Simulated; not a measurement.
Pulling on the Cd1–H2 bond in CH4Cd (SMILES [CH3][CdH]) (multiplicity 1 held, fragments rigid). Energies count from the point at 1.682 Å.
Geometry at that point (charge 0, multiplicity 1):
```csv
atom,x (Å),y (Å),z (Å)
Cd,-0.2807,-0.1510,-0.0414
H,-1.7499,-0.9416,-0.2582
C,1.5814,0.8509,0.2333
H,2.0312,0.5593,1.1828
H,1.4329,1.9311,0.2353
H,2.2707,0.5954,-0.5719
```

Restricted levels (R-, RO-) in cc, def2 and unpolarised 6-31G sets keep to the state of the molecule at rest. U- levels take the lowest unrestricted solution at each point, which mixes spins at long bonds. Active spaces are followed from a long bond inwards. Curves can end on different states.

Correlated levels freeze the cores.

The values were computed with an electronic-structure code (Gaussian basis) for Hartree–Fock, density functionals and correlated methods.  In def2 rows elements past Kr take small-core potentials, without spin–orbit coupling.

```tsv
level	energy at R = 5.384 Å (kJ/mol)
U-HF/def2-SVP	220.5
R-MP2/def2-SVP	?
U-MP2/def2-SVP	284.0
R-SCS-MP2/def2-SVP	?
R-CCSD/def2-SVP	337.8
R-CCSD(T)/def2-SVP	229.5
SC-NEVPT2 on CASSCF(2,2)/def2-SVP	284.0
FIC-NEVPT4(SD) on CASSCF(2,2)/def2-SVP	294.9
FIC-MRCISD+Q on CASSCF(2,2)/def2-SVP	297.9
```

At this stretched bond R-CCSD ends too high and R-CCSD(T) falls well below the multireference rows, which is a failure of coupled cluster on a closed-shell reference and not the bond's true energy.

Task: What belongs in the gaps?

Result: 
- R-MP2/def2-SVP, energy at R = 5.384 Å (kJ/mol): 441.9
- R-SCS-MP2/def2-SVP, energy at R = 5.384 Å (kJ/mol): 410.7

Doubts at one or more of the structures used: a spin-contaminated determinant (U-HF/def2-SVP, U-MP2/def2-SVP); a restricted determinant that unrestricted orbitals would lower (R-MP2/def2-SVP, R-SCS-MP2/def2-SVP, R-CCSD/def2-SVP, R-CCSD(T)/def2-SVP); other coupled-cluster roots lie near (R-CCSD/def2-SVP, R-CCSD(T)/def2-SVP); T1 above 0.05 (R-CCSD/def2-SVP, R-CCSD(T)/def2-SVP).

The program is an electronic-structure code.
